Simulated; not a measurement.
The chromium ion Cr3+, 21 electrons, occupied as [Ar] 3d3. All-electron calculation, Dirac Kohn-Sham, XLYP, spin-unpolarised, spherical densities, point nucleus; open shells fill j = l - 1/2 first. Program: a radial shooting solver on a logarithmic mesh with Libxc functionals.

Unscreened Slater integrals over Kohn-Sham orbitals (hartree). Large and small components are both included. Empty in this configuration: 3d5/2.

| integral | value |
|---|---|
| F0(3d3/2,3d3/2) | 0.82791 |
| F2(3d3/2,3d3/2) | 0.38751 |
| F0(3d3/2,3p3/2) | 0.88628 |
| F2(3d3/2,3p3/2) | 0.42246 |
| G1(3d3/2,3p3/2) | 0.52419 |
| G3(3d3/2,3p3/2) | 0.31839 |
| F0(3d3/2,3p1/2) | 0.88978 |
| G1(3d3/2,3p1/2) | 0.52662 |
| F0(3d3/2,3s1/2) | 0.90881 |
| G2(3d3/2,3s1/2) | 0.40033 |
| F0(3d3/2,3d5/2) | 0.82676 |
| F2(3d3/2,3d5/2) | 0.38702 |
| G2(3d3/2,3d5/2) | 0.38678 |
| G4(3d3/2,3d5/2) | 0.24153 |
| F0(3p3/2,3p3/2) | 0.96000 |
| F2(3p3/2,3p3/2) | 0.48178 |
| F0(3p3/2,3p1/2) | 0.96414 |
| G2(3p3/2,3p1/2) | 0.48352 |
| F0(3p3/2,3s1/2) | 0.98596 |
| G1(3p3/2,3s1/2) | 0.65461 |
| F0(3p3/2,3d5/2) | 0.88495 |
| F2(3p3/2,3d5/2) | 0.42185 |
| G1(3p3/2,3d5/2) | 0.52362 |
| G3(3p3/2,3d5/2) | 0.31802 |
| F0(3p1/2,3p1/2) | 0.96834 |
| F0(3p1/2,3s1/2) | 0.99039 |
| G1(3p1/2,3s1/2) | 0.65731 |
| F0(3p1/2,3d5/2) | 0.88843 |
| G3(3p1/2,3d5/2) | 0.31904 |
| F0(3s1/2,3s1/2) | 1.0145 |
| F0(3s1/2,3d5/2) | 0.90740 |
| G2(3s1/2,3d5/2) | 0.39970 |
| F0(3d5/2,3d5/2) | 0.82562 |
| F2(3d5/2,3d5/2) | 0.38653 |
| F4(3d5/2,3d5/2) | 0.24137 |

Timing: the run behind this took 0.1 s of wall time on one thread (processor not recorded).
